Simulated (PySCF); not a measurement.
Ga(H)(Me)2(OH2) (C2H9GaO), SMILES O.[CH3][GaH][CH3] (of its parts, which are bonded in the computed structure), neutral, multiplicity 1.

Geometry: B3LYP-D3(BJ)/def2-SVP. The structure was generated by enumeration; whether it is a known compound was not checked.

Two levels are set side by side: PBE/def2-TZVP (PySCF) and r2SCAN/def2-TZVP (PySCF). Same geometry, gas phase. Differences are taken from unrounded values.

| quantity | r2SCAN | PBE | PBE minus r2SCAN |
|---|---|---|---|
| orbital gap (eV) | 5.61 | 4.72 | -0.89 |
| highest occupied level (eV) | -6.11 | -5.87 | 0.25 |
| lowest empty level (eV) | -0.50 | -1.15 | -0.65 |
| dipole moment (D) | 3.39 | 3.33 | -0.05 |
| mean polarisability (bohr³) | 63.9 | 65.8 | 1.9 |

Rough cost on one machine, each run with all the roots and properties that it gave: r2SCAN against PBE about 3 times.
